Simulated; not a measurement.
Neutral meitnerium inside a hard spherical wall (all orbitals vanish at R), configuration held at [Rn] 5f14 6d7 7s2 and not refilled when levels cross. Method: scalar-relativistic Kohn-Sham, LDA (Slater exchange, VWN5 correlation), spin-polarised, spherical densities, finite nucleus; open shells are filled with parallel spins first (spin-orbit coupling, left out, can overturn this in heavy ions); Fermi nuclear charge, rms radius 6.02 fm (estimated from 0.836 A^(1/3) + 0.57 fm); computed with a radial shooting solver on a logarithmic mesh with Libxc functionals. Eigenvalues in eV for spin up, with the zero of energy where the potential of the charges vanishes at infinity; a dash marks a level that is unbound or too diffuse for the functional's potential to be trusted. A positive occupied level is held by the wall or, in an anion where self-interaction has pushed it up, behind a barrier. The pressure on the wall is -dE/dV.

\begin{tabular}{lrrrrrrrrr}
R (bohr) & E (hartree) & kinetic (hartree) & e(6p) & e(5f) & e(7s) & e(6d) & e(7p, empty) & e(7d, empty) & pressure (GPa) \\ \hline
free & -43568.8669 & 56325.530 & -51.404 & -50.196 & -8.786 & -6.724 & -1.297 & - & 0 \\
20 & -43568.8669 & 56325.530 & -51.404 & -50.196 & -8.786 & -6.724 & -1.297 & 0.953 & < 0.0001 \\
15 & -43568.8669 & 56325.530 & -51.404 & -50.196 & -8.786 & -6.724 & -1.294 & 1.489 & < 0.0001 \\
12 & -43568.8669 & 56325.530 & -51.404 & -50.195 & -8.786 & -6.724 & -1.273 & 2.140 & < 0.0001 \\
7 & -43568.8612 & 56325.588 & -51.149 & -49.933 & -8.579 & -6.497 & -0.405 & 6.675 & 0.399 \\
6 & -43568.8421 & 56325.743 & -50.619 & -49.380 & -8.123 & -6.027 & 0.745 & 10.055 & 2.36 \\
5 & -43568.7576 & 56326.307 & -49.102 & -47.766 & -6.687 & -4.663 & 3.702 & 16.947 & 15.3 \\
3 & -43566.1252 & 56338.657 & -33.479 & -29.941 & 16.982 & 12.271 & 42.645 & 79.730 & 1300 \\
2 & -43546.4801 & 56419.261 & 13.586 & 19.436 & 128.88 & 75.609 & 194.98 & 271.09 & 32300 \\
1.5 & -43480.0583 & 56664.597 & 127.13 & 107.30 & 396.23 & 225.70 & 517.91 & 636.63 & 285000 \\
\end{tabular}

Time and hardware: 10 timed runs behind this took 0.4 to 0.51 s of wall time each (median 0.45 s), on one thread (processor not recorded).
